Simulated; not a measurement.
Consider the silylene formation by 1,1-elimination: `C=C[Si](F)(F)Cl` → `F[Si]Cl` + `C=CF`.

Program: an electronic-structure code. Geometries: PBE0-D4/def2-TZVP. ΔE: electronic, gas phase. CCSD(T)/CBS adds triple-zeta CCSD(T) − MP2 to the extrapolated MP2 energy (def2 sets, frozen cores). This one scheme is used for every species. DFT in def2-TZVPP. Each species was taken in one conformer, which may not be the lowest.

**Question.** Is it downhill or uphill in electronic energy at CCSD(T)/CBS, and by how much? (Best estimate.)

**Answer.** The program gave: Uphill: ΔE = +92.1 kcal/mol.

**Question.** What do these levels give: PBE-QIDH, PBE, BLYP, r2SCAN0, MP2/def2-TZVPP, MP2/CBS(def2)? (Estimate.)

**Answer.** The calculation gave: PBE-QIDH 94.4, PBE 80.3, BLYP 75.1, r2SCAN0 94.3, MP2/def2-TZVPP 95.8, MP2/CBS(def2) 97.5 kcal/mol.

Largest T1 diagnostic among the species: 0.014.

From BLYP to BHLYP (50 % exact exchange), in def2-TZVPP and without D4, ΔE moves by +14.3 kcal/mol. Leaving LDA and LC-ωPBE aside and taking each functional with its dispersion term where it has one, the values, not all of them listed here, spread over 14.4 kcal/mol, from BLYP-D4 to r2SCAN0-D4. LDA lies +7.6 kcal/mol from PBE without D4. At CCSD(T), def2-SVP lies −9.4 kcal/mol from the extrapolated value and def2-TZVPP −1.8 kcal/mol.

Wall-clock times of runs on species here (3 to 9 atoms): CCSD(T)/def2-SVP single point (3 runs), 0.51 to 5.5 s each; PBE0-D4/def2-TZVP vibrational analysis (3 runs), 9.5 s to 2.5 min each. They ran on 2 to 4 threads of AMD EPYC 7R13 (where recorded). Some hosts were shared, so the times are rough. The program was a development build.
